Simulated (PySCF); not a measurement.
The 5-electron isoelectronic series, spin-free X2C

Calculated with PySCF 2.14 from differences of total energies of unrestricted determinants, without spin-orbit coupling. Each ion has its own even-tempered basis scaled to its charge (20s11p6d5f5g for the first); frozen: nothing. Ionisation energies in eV.

```csv
ion,configuration,UHF,MP2 (all electrons),LDA,PBE,PBE0,r2SCAN,"NIST (with spin-orbit, Breit and QED)"
Cr(19+),[He] 2s2 2p1 (2P),1490.4,1490.1,n/a,n/a,n/a,n/a,1495.1 ± 0.7 (s)
Ga(26+),[He] 2s2 2p1 (2P),2665.3,2664.7,2662.6,2666.4,2666.3,2667.6,2683 ± 1.4 (s)
Sr(33+),[He] 2s2 2p1 (2P),4186.1,4185.3,4182.1,4187.2,4187.1,4188.8,4232 ± 3 (s)
Pd(41+),[He] 2s2 2p1 (2P),6356.9,6356.2,6351.5,6358.2,6358.1,6360.1,6469 ± 5 (s)
I(48+),[He] 2s2 2p1 (2P),8645.7,8645.1,8639.0,8647.1,8646.9,8649.4,8867 ± 4 (t)
Nd(55+),[He] 2s2 2p1 (2P),11310.0,11309.5,11301.9,11311.5,11311.3,11314.2,11694 ± 5 (t)
Ho(62+),[He] 2s2 2p1 (2P),14364.0,14363.7,14354.5,14365.6,14365.4,14368.8,14998 ± 15 (t)
W(69+),[He] 2s2 2p1 (2P),17824.6,17824.4,17813.6,17826.4,17826.2,17830.1,18872 ± 3 (s)
Tl(76+),[He] 2s2 2p1 (2P),21711.9,21712.0,21699.5,21714.0,21713.7,21718.3,23250 ± 110 (t)
Ra(83+),[He] 2s2 2p1 (2P),26050.1,26050.3,26036.1,26052.6,26052.2,26057.3,28370 ± 190 (t)
Am(90+),[He] 2s2 2p1 (2P),30867.7,30868.1,30852.2,30870.6,30870.1,30875.9,34300 ± 300 (t)
No(97+),[He] 2s2 2p1 (2P),36199.0,36199.5,36181.8,36202.5,36201.9,36208.4,41200 ± 400 (t)
Mt(104+),[He] 2s2 2p1 (2P),42085.3,42085.9,42066.4,42089.5,42088.7,42095.9,49400 ± 600 (t)
```

Each ion has its own basis, so a series isn't perfectly smooth.

NIST values marked (s) are semi-empirical, (t) theoretical. Open shells are high-spin determinants of the terms that Hund's rules give.

MP2 underrates the 2s², 2p² near-degeneracy of four-electron ions.

Spin-orbit coupling of the open shells is absent from the calculated values and included in NIST's; it grows fast with Z.
